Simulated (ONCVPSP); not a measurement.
# Building the ONCV potential for actinium (Ac) (PBEsol, non-relativistic).

| Item | Value |
| --- | --- |
| Element | Ac (Z = 89) |
| Generator | ONCVPSP 4.0.1 |
| Type | optimised norm-conserving Vanderbilt (ONCV) |
| Functional | PBEsol |
| Relativity | non-relativistic |
| Frozen core | [Xe] 4f14 5d10 |
| Valence charge | 11 |
| Reference configuration | 6s2 6p6 6d1 7s0.5 (charge +1.5) |
| Partial waves | 6s+7s: rc 3.15 bohr, ncon 5, nbas 8, qcut 3.6 1/bohr, 2 projectors; 6p: rc 2.40 bohr, ncon 5, nbas 10, qcut 3.5 1/bohr, 1 projector; 6d: rc 2.85 bohr, ncon 4, nbas 9, qcut 4 1/bohr, 2 projectors, debl 3.3 Ha; f scattering state at 0.09 Ha: rc 3.40 bohr, ncon 4, nbas 9, qcut 3.7 1/bohr, 1 projector |
| Local potential | polynomial inside 2.15 bohr (lpopt 5, dvloc0 0 Ha) |
| Core correction | none |

In the f channel the program set the typed energies aside and used -0.510 Ha.

Problem. Does the generator finish with these settings?

Solution. Yes, a potential is produced and its reference levels are reproduced.

Problem. Estimate the cutoffs (Ha) at which the residual kinetic energy of the hardest occupied pseudo-wave falls to 1 and 0.1 mHa per electron.

Solution. 22 Ha and 55 Ha.

Problem. Does the potential have ghost states?

Solution. No bound ghost flagged; GHOST(+) flagged for s at 28.1 eV.

Problem. Which valence shell sets the plane-wave cutoff?

Solution. 6p: 22 Ha for 1 mHa per electron, against 5 Ha for 7s.

Problem. Tests: 6s2 6p6 6d1 7s2; 6s2 6p6 6d1 7s1; 6s2 6p6 6d1 7s0; 6s2 6p6 6d1 7s1 7p1. Which has the largest error in its energy relative to the reference configuration, and how large is it?

Solution. 6s2 6p6 6d1 7s1 7p1, with +55 meV (all-electron minus pseudo) on -7.83 eV.

The ONCVPSP run behind this took 4.6 s on one thread (processor not recorded).
